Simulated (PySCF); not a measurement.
Isomers of C5H6O2. Method used: PBE0-D3(BJ)/def2-SVP geometry optimisation, gas phase (PySCF). Energies are electronic, without zero-point or thermal terms, for one conformer each. No frequencies were run at this level. Point groups hold within 0.08 Å.

**Question.** Rank from lowest to highest electronic energy at this level (kcal/mol).
A. `[CH2:1]=[CH:2][C:3](=[CH2:4])[O:5][CH:6]=[O:7]` with C1–C2–C3–C4 180°, C2–C3–O5–C6 -176°, C3–O5–C6–O7 0°
B. `[O:1]=[C:2]1[CH2:3][CH2:4][C:5](=[O:6])[CH2:7]1` with O1–C2–C3–C4 167°, C2–C3–C4–C5 16°, C3–C4–C5–O6 167°, C4–C5–C7–C2 5° (1,3-cyclopentanedione)
C. `[CH2:1]=[C:2]=[CH:3][C:4](=[O:5])[O:6][CH3:7]` with C2–C3–C4–O5 0°, C3–C4–O6–C7 180°
D. `[CH3:1][C:2]#[C:3][C:4](=[O:5])[O:6][CH3:7]` with C3–C4–O6–C7 180° (methyl 2-butynoate)
E. 2-penten-4-olide, `C[C@H]1C=CC(=O)O1`
F. `[CH2:1]=[CH:2][C:3](=[CH2:4])[C:5](=[O:6])[OH:7]` with C1–C2–C3–C4 179°, C2–C3–C5–O6 6°, C3–C5–O7–H -179°
G. `[OH:1][CH2:2][c:3]1[cH:4][cH:5][o:6][cH:7]1` with H–O1–C2–C3 50°, O1–C2–C3–C4 -81°
H. `[OH:1][CH2:2][c:3]1[cH:4][cH:5][cH:6][o:7]1` with H–O1–C2–C3 -55°, O1–C2–C3–C4 -115°
I. `[CH3:1][O:2][c:3]1[cH:4][cH:5][o:6][cH:7]1` with C1–O2–C3–C4 180°
J. `[CH3:1][O:2][c:3]1[cH:4][cH:5][cH:6][o:7]1` with C1–O2–C3–C4 180° (2-methoxyfuran)
K. `[CH2:1]=[CH:2][O:3][C:4](=[O:5])[CH:6]=[CH2:7]` with C1–C2–O3–C4 179°, C2–O3–C4–O5 1°, O3–C4–C6–C7 180°

**Answer.** E (0.0), B (0.4), F (15.9), H (19.9), G (22.5), J (25.3), K (27.0), I (28.5), A (30.1), C (37.8), D (41.1).

As drawn, the lowest has a C=C bond outside aromatic rings, which the highest lacks; the highest has a C≡C bond, which the lowest lacks. Neighbours under 2.5 kcal/mol apart (C[C@H]1C=CC(=O)O1 and O=C1CCC(=O)C1; COc1ccco1 and C=COC(=O)C=C; C=COC(=O)C=C and COc1ccoc1; COc1ccoc1 and C=CC(=C)OC=O) can change places with a better method, another conformer or zero-point energy.

```tsv
SMILES	E (Eh)	E rel (kcal/mol)	dipole (D)	point group	A, B, C (MHz)
C[C@H]1C=CC(=O)O1	-343.95584	0.0	4.90	C1	5780, 2346, 1821
O=C1CCC(=O)C1	-343.95516	0.4	1.61	C2	5819, 2125, 1611
C=CC(=C)C(=O)O	-343.93047	15.9	1.67	near Cs	4098, 2490, 1552
OCc1ccco1	-343.92418	19.9	1.53	C1	7051, 1981, 1670
OCc1ccoc1	-343.92001	22.5	1.57	C1	7080, 1837, 1602
COc1ccco1	-343.91547	25.3	1.19	Cs	7578, 2190, 1717
C=COC(=O)C=C	-343.91274	27.0	1.56	Cs	9271, 1439, 1246
COc1ccoc1	-343.91042	28.5	1.02	Cs	7630, 2050, 1633
C=CC(=C)OC=O	-343.90795	30.1	1.73	near Cs	5911, 1871, 1422
C=C=CC(=O)OC	-343.89555	37.8	1.34	Cs	9842, 1358, 1213
CC#CC(=O)OC	-343.89036	41.1	2.24	–	8706, 1210, 1077
```

Timing: 11 timed runs behind this (PBE0-D3(BJ)/def2-SVP geometry optimisation; inputs of 13 atoms) took 16 s to 2.2 min of wall time each (median 31 s), on one thread of Arm Neoverse V1 (where recorded). Some hosts were shared, so the times are rough.
